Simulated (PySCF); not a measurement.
methanethiol (CH4S), singlet, geometry from GFN2-xTB.

The PySCF input:
```python
from pyscf import gto, scf, dft

mol = gto.M(
    atom='''
C    -0.059275    1.156018    0.011080
S    -0.042901   -0.665262   -0.006996
H     1.281893   -0.797104    0.002348
H    -1.103113    1.452306    0.005641
H     0.424446    1.517500    0.913197
H     0.438843    1.535384   -0.875729
''',
    basis='sto-3g',
    charge=0,
    spin=0,
    verbose=4,
)

mf = dft.RKS(mol)
mf.xc = 'tpss'
mf.kernel()
```

Q: What does this run give for the total energy, Mulliken (on the basis functions themselves) charges in atom order, HOMO energy, dipole moment?

A: 
```
Property                                                                                                             Value
------------------------------------------------------------------  ------------------------------------------------------
total energy                                                                                                  -433.8387 Eh
Mulliken (on the basis functions themselves) charges in atom order  C1 -0.29, S2 0.09, H3 -0.03, H4 0.08, H5 0.08, H6 0.08
HOMO energy                                                                                                       -2.07 eV
dipole moment                                                                                                       0.94 D
```
